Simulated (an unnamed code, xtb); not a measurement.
**Ranking isomers of C5H6F2O2**

9 gas-phase structures of C5H6F2O2, from a drawn sample of its isomers (lower ones may exist). Each was relaxed with GFN2-xTB; where two conformers were screened, the lower at r2SCAN-D4/def2-SVP is listed:

A. `F[C@@H]1O[C@H]2C[C@@H]1[C@H](F)O2`, a singlet
B. `C=C1CC(F)(F)OCO1`, a singlet
C. `O=C[C@@H]1COCC1(F)F`, a singlet
D. `FC(F)OC1=CCCO1`, a singlet
E. `O=C1OCC[C@@H](F)[C@H]1F`, a singlet
F. `FC(F)OC1=CCOC1`, a singlet
G. `C=C[C@@H]1OCC(F)(F)O1`, a singlet
H. `FC(F)O[C@@H]1C=COC1`, a singlet
I. `O=C(F)CCCC(=O)F`, a singlet

Make a reasoned guess at their ranking by r2SCAN-D4/def2-SVP single-point energy.

Calculated order at r2SCAN-D4/def2-SVP: I (0.000), E (1.130), A (1.201), B (1.437), C (1.717), G (1.834), D (1.880), H (1.966), F (2.141) eV.

Energies above the lowest of each column, in eV; the last columns are at B3LYP/def2-SVP geometries and were run for some of them only (a dash: not run or not comparable):

```csv
structure,GFN2-xTB,HF/STO-3G,r2SCAN-D4/def2-SVP,B3LYP/def2-SVP,CCSD(T)/def2-SVP + ΔMP2/def2-TZVPP
I,0.371,1.454,0.000,0.000,0.000
E,0.546,1.206,1.130,1.152,1.087
A,0.000,0.000,1.201,1.411,1.097
B,0.654,1.243,1.437,–,–
C,1.064,1.189,1.717,–,–
G,0.975,1.420,1.834,–,–
D,0.719,1.285,1.880,–,–
H,0.985,1.670,1.966,–,–
F,1.063,1.634,2.141,–,–
```

CCSD(T)/def2-SVP + ΔMP2/def2-TZVPP puts I lowest of those it was run on; GFN2-xTB picks A, HF/STO-3G picks A. Flexible structures stand in one conformer each, not always the lowest. Frequencies (GFN2-xTB) were run for A, E, I alone. The ΔMP2 step shifts differences by up to 0.235 eV, which makes them less sure. ΔMP2 is the change of the MP2 energy from the smaller to the larger basis.

Over these structures GFN2-xTB departs from r2SCAN-D4/def2-SVP by 0.321 eV on average once a common shift is removed. The r2SCAN-D4/def2-SVP energy: about 2.3 s on a shared host (unnamed code).

Hardware used for the timed runs behind this: 4 threads of Arm Neoverse V1. The machines were shared with other jobs. The unnamed code was a development build.
